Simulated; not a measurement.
Reactions of CH$_{7}$AlOSi, SMILES `O[CH]([AlH2])[SiH3]`.

Computed with an electronic-structure code on PBE0-D4/def2-TZVP structures; ΔE is electronic, products minus reactants. CCSD(T)/CBS is the MP2 limit (def2-TZVPP, def2-QZVPP) plus CCSD(T) − MP2 in def2-TZVPP, frozen cores. This one scheme is used for every species, atoms too. Functionals use def2-TZVPP. Open shells (•) are unrestricted, without spin–orbit coupling. Spin–orbit coupling would lower the free atoms: a little for Al, C, O, Si. Bonds to As are less sure, by a few kJ/mol each and by 10 to 20 or more in all where they break to atoms, as the def2 sets lack core-valence functions. Scalar relativity is left out up to krypton. Each species was taken in one conformer, which may not be the lowest.

```tsv
reaction	PBE0-D4 (eV)	B2PLYP (eV)	PBE-D4 (eV)	CCSD(T)/CBS(def2) (eV)
`O[CH]([AlH2])[SiH3]` → `CO[SiH2][AlH2]`	-1.12	-1.17	-1.06	-1.12
`O[CH]([AlH2])[SiH3]` + H–F → `F[CH]([AlH2])[SiH3]` + H₂O	0.01	-0.04	-0.01	0.01
`O[CH]([AlH2])[SiH3]` + `[AsH3]` → `OC([SiH3])[AsH2]` + `[AlH3]`	0.23	0.21	0.25	0.18
`O[CH]([AlH2])[SiH3]` → `[CH3][AlH][O][SiH3]`	-3.77	-4.04	-3.63	-3.97
`O[CH]([AlH2])[SiH3]` → Al• + C• + 7 H• + O• + Si•	35.04	34.90	35.47	35.50
`O[CH]([AlH2])[SiH3]` → `[AlH2][O]C[SiH3]`	-1.47	-1.64	-1.44	-1.55
`O[CH]([AlH2])[SiH3]` + H₂O → `OC(O)[SiH3]` + `[AlH3]`	0.48	0.42	0.48	0.53
`O[CH]([AlH2])[SiH3]` + `OC(F)(F)F` → `O[C](F)(F)[AlH2]` + `OC(F)[SiH3]`	0.47	0.34	0.35	0.40
`O[CH]([AlH2])[SiH3]` → `[CH3][Al]([OH])[SiH3]`	-2.91	-2.95	-2.88	-2.93
`O[CH]([AlH2])[SiH3]` → `C[SiH2][AlH][OH]`	-2.78	-2.81	-2.73	-2.81
```

Largest T1 diagnostic: 0.018, for Al•.

Wall times of runs on species here (2 to 11 atoms): PBE-D4/def2-TZVPP single point (16 runs), 0.2 to 4.4 s each on 2 to 4 threads; CCSD(T)/def2-QZVPP single point (4 runs), 0.75 s to 2.5 min each on 2 threads; PBE0-D4/def2-TZVP relaxation (16 runs), 0.76 to 85 s each on 2 to 4 threads; PBE0-D4/def2-TZVP vibrational analysis (15 runs), 0.8 s to 3.6 min each on 2 threads. They ran on various Arm Neoverse and Intel Xeon processors (where recorded). Some hosts were shared, and the program was a development build.
